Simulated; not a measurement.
The antimony ion Sb+, configuration [Kr] 4d10 5s2 5p2 (the NIST ground configuration).

Method: Dirac Kohn-Sham, LDA (Slater exchange, Perdew-Wang correlation), spin-unpolarised, spherical densities, point nucleus; open shells are shared between the two j in proportion to 2j + 1; computed with a radial shooting solver on a logarithmic mesh with Libxc functionals.

Energy parts (Ry):
| part | energy |
|---|---|
| total | -12955.39333 |
| kinetic | 13667.92158 |
| electron-nucleus | -31439.72091 |
| Hartree | 5146.00866 |
| exchange-correlation | -329.60266 |

Orbitals (lengths in bohr, moments of r in powers of bohr; r(max) is where P^2 peaks; r(90%) holds 90 % of the orbital's charge):
| orbital | occ. | eigenvalue (Ry) | r(max) | <1/r> | r(90%) | <r^2> |
|---|---|---|---|---|---|---|
| 1s1/2 | 2 | -2223.980 | 0.01836 | 54.28 | 0.0511 | 0.001096 |
| 2s1/2 | 2 | -338.9255 | 0.1039 | 12.61 | 0.190 | 0.01770 |
| 2p1/2 | 2 | -317.2868 | 0.07984 | 12.60 | 0.169 | 0.01312 |
| 2p3/2 | 4 | -298.8046 | 0.08446 | 11.70 | 0.177 | 0.01442 |
| 3s1/2 | 2 | -66.91942 | 0.3005 | 4.469 | 0.487 | 0.1252 |
| 3p1/2 | 2 | -58.06080 | 0.2867 | 4.382 | 0.484 | 0.1199 |
| 3p3/2 | 4 | -54.65137 | 0.2971 | 4.159 | 0.500 | 0.1284 |
| 3d3/2 | 4 | -38.94851 | 0.2423 | 4.011 | 0.478 | 0.1094 |
| 3d5/2 | 6 | -38.23914 | 0.2453 | 3.954 | 0.483 | 0.1118 |
| 4s1/2 | 2 | -11.53544 | 0.7225 | 1.775 | 1.14 | 0.7078 |
| 4p1/2 | 2 | -8.53438 | 0.7451 | 1.660 | 1.22 | 0.7914 |
| 4p3/2 | 4 | -7.89655 | 0.7700 | 1.587 | 1.27 | 0.8489 |
| 4d3/2 | 4 | -3.14738 | 0.8415 | 1.308 | 1.58 | 1.235 |
| 4d5/2 | 6 | -3.05516 | 0.8509 | 1.289 | 1.60 | 1.267 |
| 5s1/2 | 2 | -1.53915 | 1.866 | 0.6041 | 3.15 | 5.232 |
| 5p1/2 | 0.666667 | -0.93738 | 2.180 | 0.4964 | 3.85 | 7.641 |
| 5p3/2 | 1.33333 | -0.88118 | 2.269 | 0.4753 | 4.00 | 8.253 |

The highest occupied level is 5p3/2 at -11.989 eV. Summed over all electrons, <r^2> = 47.73 bohr^2, which gives a Langevin (diamagnetic) susceptibility term of -37.8 x 10^-6 cm^3/mol.

Run on one thread of a shared host, so times are rough (Arm Neoverse V2): 0.13 s of CPU time, 0.13 s wall, 14 iterations on 2602 mesh points.
